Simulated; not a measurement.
Reaction (substitution at a C–C bond): `C[CH2][AlH2]` + `O[SiH](F)[TeH]` → `C[Te][SiH](O)F` + `[CH3][AlH2]`

Gas-phase electronic energies from the program, PBE0-D4/def2-TZVP geometries. CBS: MP2 limit from def2 TZ/QZ plus the TZ coupled-cluster correction, frozen cores. This one scheme is used for every species. Functionals use def2-TZVPP. B3LYP here is the variant with VWN-RPA as its local correlation; programs differ in this. Elements past krypton have def2 core potentials. For Te outer-core shells are correlated without core-valence functions, which leaves a few kJ/mol of doubt a bond. One conformer a species, not always the lowest.

| level | ΔE (kJ/mol) | difference from CCSD(T)/CBS |
| --- | --- | --- |
| PBE-D4 | -19.5 | 3.7 |
| r2SCAN-D4 | -20.3 | 2.9 |
| PBE0-D4 | -17.3 | 5.9 |
| B3LYP-D4 | -20.2 | 3.0 |
| ωB97X-V | -15.7 | 7.5 |
| ωB97M-V | -17.1 | 6.1 |
| B2PLYP | -19.4 | 3.8 |
| PBE | -17.5 | 5.7 |
| r2SCAN | -19.8 | 3.4 |
| PBE0 | -15.5 | 7.7 |
| B3LYP | -17.0 | 6.2 |
| HF/def2-TZVPP | -12.0 | 11.2 |
| MP2/def2-TZVPP | -23.6 | -0.4 |
| SCS-MP2/def2-TZVPP | -21.3 | 1.9 |
| CCSD/def2-TZVPP | -16.4 | 6.8 |
| CCSD(T)/def2-TZVPP | -18.7 | 4.5 |
| HF/def2-QZVPP | -12.6 | 10.6 |
| MP2/def2-QZVPP | -26.4 | -3.2 |
| SCS-MP2/def2-QZVPP | -23.7 | -0.5 |
| HF/CBS(def2) | -12.6 | 10.6 |
| MP2/CBS(def2) | -28.1 | -4.9 |
| CCSD/CBS(def2) | -20.9 | 2.3 |
| CCSD(T)/CBS | -23.2 | 0 |

Largest T1 diagnostic among the species: 0.012.

In def2-TZVPP, CCSD(T) changes the Hartree–Fock value by −6.8 kJ/mol (the triples alone add −2.3 kJ/mol) and MP2 changes it by −11.7 kJ/mol. The D4 term adds −3.2 kJ/mol with B3LYP and −1.8 kJ/mol with PBE0; it sums over pairs of atoms, weighted by their polarisabilities, and B3LYP, whose exchange is more repulsive, gets the larger term.

CCSD(T)/CBS has its own doubt, a few kJ/mol and more with outer-core shells, so smaller differences from it don't rank the levels.

Wall times of runs on species here (7 to 10 atoms): PBE-D4/def2-TZVPP single point (4 runs), 1.3 to 2.7 s each on 2 to 4 threads; B3LYP-D4/def2-TZVPP single point (4 runs), 1.7 to 5.5 s each on 2 to 4 threads; B97M-V/def2-TZVPP single point (3 runs), 4.2 to 10 s each on 2 threads; MP2/def2-QZVPP single point (3 runs), 12 to 22 s each on 2 to 4 threads; PBE0-D4/def2-TZVP vibrational analysis (3 runs), 36 s to 1.7 min each on 2 threads; CCSD(T)/def2-QZVPP single point, 6.2 min on 2 threads. The processor was Arm Neoverse V2 (where recorded). Some hosts were shared, and the program was a development build.
